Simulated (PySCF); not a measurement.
Core-level binding energies of Cu(CO)(SiH3)

Compound: Cu(CO)(SiH3), CH3CuOSi (singlet state).
Structure used (PBE0-D3(BJ)/def2-SVP), in Å, numbered top down from 1:
```xyz
7
CH3CuOSi angstrom
Cu    -0.0207   -0.0043    0.8883
C     -0.0726    0.0034    2.7629
O     -0.1092    0.0018    3.8904
Si     0.0386   -0.0030   -1.4267
H      1.3831    0.3594   -2.0013
H     -0.9204    0.9721   -2.0584
H     -0.2988   -1.3295   -2.0552
```

The calculation used delta-SCF UKS SCAN, pcX-2 on the ionised atom (unc-x2c-TZVPall on a metal), pcseg-1 elsewhere, spin-free X2C in PySCF. Binding energies are ΔSCF values: E(core-ionised, relaxed orbitals) − E(ground state) at a fixed geometry, referred to the vacuum level.

Task: Give the core binding energies atom by atom.

Result: 
```csv
atom(s),bonded to,level,binding energy (eV),2p1/2 (eV),count
Cu1,C and Si,Cu 2p3/2,939.22,959.87,1
Si4,3 H and Cu,Si 2p3/2,105.39,106.02,1
Si4,3 H and Cu,Si 1s,1845.14,–,1
```

Task: Which photon energy gives electrons from Si 1s of Si4 a kinetic energy of 20 eV, and what is their de Broglie wavelength?

Result: hν = 1845.14 + 20 = 1865.14 eV, recoil neglected; λ = 12.264 Å/√(E/eV) = 2.74 Å.

Task: Give the binding energy of Si 1s of Si4 in hartree and in kJ/mol.

Result: 1845.14 eV = 67.8076 Eh = 178029 kJ/mol.

Not every level is listed. 2p3/2 and 2p1/2 are the ΔSCF energy of one spin-free 2p hole plus the eigenvalues of a spin–orbit and ligand-field matrix of the shell. 2p1/2 minus 2p3/2 (ligand field included): Cu 20.65 eV, Si 0.62 eV. Satellites of the metal's 2p lines aren't described. No level of carbon or oxygen is listed. Geometry: PBE0-D3(BJ)/def2-SVP; no solvent, vibrations or thermal averaging. Metal 2p energies of this one-determinant scheme are less reliable than its 1s energies.

The PySCF run behind this (7 atoms in its input) took 24 s of wall time on one thread (processor not recorded).
